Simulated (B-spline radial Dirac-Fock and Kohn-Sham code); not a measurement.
Calculated with a radial atomic solver, using Dirac-Fock (average of configuration) total-energy differences with a finite nucleus, the Breit interaction including its frequency dependence, and self-energy and vacuum-polarisation corrections. Correlation and solid-state effects are left out.

Question: Identify the element and charge state from the binding energies below (tabulated ground configuration; the least bound level is included).

| level | binding energy (eV) |
| --- | --- |
| 1s | 58099.0 |
| 2s | 13892.1 |
| 2p | 13144.9 |

Answer: Tb⁵⁹⁺: Z = 65 with 6 electrons, [He] 2s2 2p2. The hydrogen-like estimate √(E/Ry) = 65.3 for the K level lies 0.3 above Z (screening lowers it, relativity raises it); the outermost level, at 13144.9 eV, points to the charge.

Question: Identify the element and charge state from the binding energies below (tabulated ground configuration; the least bound level is included).

```
level  binding energy (eV)
   1s              95919.1
   2s              19722.4
2p3/2              16598.5
   3s               6813.0
3d5/2               5342.1
   4s               3257.3
   4p               3002.4
```

Answer: Po⁵¹⁺: Z = 84 with 33 electrons, [Ar] 3d10 4s2 4p3. The hydrogen-like estimate √(E/Ry) = 84.0 for the K level lies 0.0 below Z (screening lowers it, relativity raises it); the outermost level, at 3002.4 eV, points to the charge.

Question: Identify the element and charge state from the binding energies below (tabulated ground configuration; the least bound level is included).

```
level  binding energy (eV)
    K             122440.0
   M1               6585.9
   N1               2192.3
   N2               2017.8
   N5               1425.7
   N6               1061.0
 O4,5                660.0
```

Answer: Pu²⁵⁺: Z = 94 with 69 electrons, [Xe] 4f14 5d1. The hydrogen-like estimate √(E/Ry) = 94.9 for the K level lies 0.9 above Z (screening lowers it, relativity raises it); the outermost level, at 660.0 eV, points to the charge.

Question: An atom or ion in its tabulated ground configuration has these computed binding energies (the last is its least bound level). Which is it?

```csv
level,binding energy (eV)
K,111735.3
L2,21786.3
L3,18394.3
M1,7245.5
M4,5550.0
N2,3004.1
"N4,5",2478.0
```

Answer: Th⁴⁵⁺: Z = 90 with 45 electrons, [Kr] 4d9. The hydrogen-like estimate √(E/Ry) = 90.6 for the K level lies 0.6 above Z (screening lowers it, relativity raises it); the outermost level, at 2478.0 eV, points to the charge.

Question: Identify the element and charge state from the binding energies below (tabulated ground configuration; the least bound level is included).

```
level  binding energy (eV)
   1s              78078.6
   2s              18355.1
   2p              16924.3
```

Answer: Re⁶⁶⁺: Z = 75 with 9 electrons, [He] 2s2 2p5. The hydrogen-like estimate √(E/Ry) = 75.8 for the K level lies 0.8 above Z (screening lowers it, relativity raises it); the outermost level, at 16924.3 eV, points to the charge.
